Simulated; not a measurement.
The gradient vanishes at this geometry of Ge3H4.

```xyz
7

Ge     1.1351    -0.9146    -0.2809
Ge    -1.1667    -0.1936     0.0012
Ge     0.7818     1.2292     0.2632
H      2.0814    -2.1172    -0.0906
H     -2.0634    -0.3100    -1.2500
H     -2.0438    -0.3742     1.2588
H      1.2755     2.6804     0.0984
```
Charge 0, spin multiplicity 1.

Task: A frequency calculation with PBE0/def2-TZVP, restricted as run follows. What does it show?

Result: Minimum. Vibrational wavenumbers (cm⁻¹): 130, 209, 240, 272, 285, 379 (the lowest ones). Another start of this set ends 0.73 eV lower at this level (bonds 3 Ge–Ge, 6 Ge–H; C1).
